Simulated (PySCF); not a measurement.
Si(H)2(OMe)2 (C2H8O2Si), SMILES CO[SiH2]OC. Atoms are numbered in the order given.

```xyz
13

Si    -0.0773    -0.6768     0.4606
O      1.5034    -0.4975     0.0203
C      2.1354     0.7578    -0.0990
O     -1.0171     0.1812    -0.6058
C     -2.3119     0.6670    -0.3546
H     -0.3334    -0.1251     1.8290
H     -0.3527    -2.1342     0.4139
H      3.1735     0.5988    -0.4286
H      1.6240     1.3961    -0.8402
H      2.1581     1.2947     0.8679
H     -2.4028     1.1007     0.6594
H     -2.5458     1.4558    -1.0868
H     -3.0711    -0.1297    -0.4568
```
Charge 0, spin multiplicity 1.

Geometry optimised at ωB97X-D3(BJ)/def2-SVP. The values are those of a single conformer.

Calculation: PySCF with B3LYP/def2-TZVP.

Isolated molecule, no solvent.

```yaml
total_energy: -521.16402 hartree
highest_occupied_level: -7.88 eV
lowest_empty_level: 0.45 eV
orbital_gap: 8.33 eV
dipole_moment: 1.62 D
quadrupole, principal values (traceless, Buckingham form, about the centre of nuclear charge): -3.83, -2.10, 5.93 D·Å
mean_static_polarisability: 57.1 bohr³ (8.46 Å³)
polarisability_principal_values: 51.1, 56.1, 64.2 bohr³
```
